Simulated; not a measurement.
Ac XIX, configuration [Xe] 4f14 5d3 (the NIST ground configuration). All-electron calculation, scalar-relativistic Kohn-Sham, exchange-only LDA, spin-polarised, spherical densities, point nucleus; open shells are filled with parallel spins first (spin-orbit coupling, left out, can overturn this in heavy ions). Program: a radial shooting solver on a logarithmic mesh with Libxc functionals.

Radial electron density D(r) = 4 pi r^2 rho(r):

r (bohr)   D(r) (e/bohr)  spin D(r)
0.0007472          12.58  -0.000141
0.0009887          18.43  -0.000205
0.001308           26.61  -0.000293
0.001731           37.71  -0.000409
0.00229            52.13  -0.000555
0.00303            69.74  -0.000725
0.003977           88.81  -0.000896
0.005263           107.8   -0.00105
0.006963           122.1   -0.00116
0.009213           127.3   -0.00118
0.01219            122.2  -0.000958
0.01613            113.5   0.000479
0.02134            115.2    0.00755
0.02824            137.2     0.0348
0.03736            166.0      0.117
0.04943            169.9      0.307
0.06541            144.9      0.607
0.08654            138.5      0.816
0.1136             162.0      0.573
0.1503             149.0     0.0250
0.1989             103.4      0.348
0.2631             107.4       1.50
0.3482             109.1      0.994
0.4606             63.59    0.00109
0.6095             34.02       2.63
0.8064             21.77       5.10
1.067              7.663       2.95
1.412              1.002      0.557
1.868            0.03852     0.0284
2.472          0.0003152   0.000278

D(r) has 4 maxima, at r = 0.00914, 0.0442, 0.124, 0.309 bohr, and minima at 0.0182, 0.0786, 0.221 bohr, inside which lie 1.85, 10.88, 30.12 electrons.

Run time: the calculation behind this needed 0.32 s on one thread (processor not recorded).
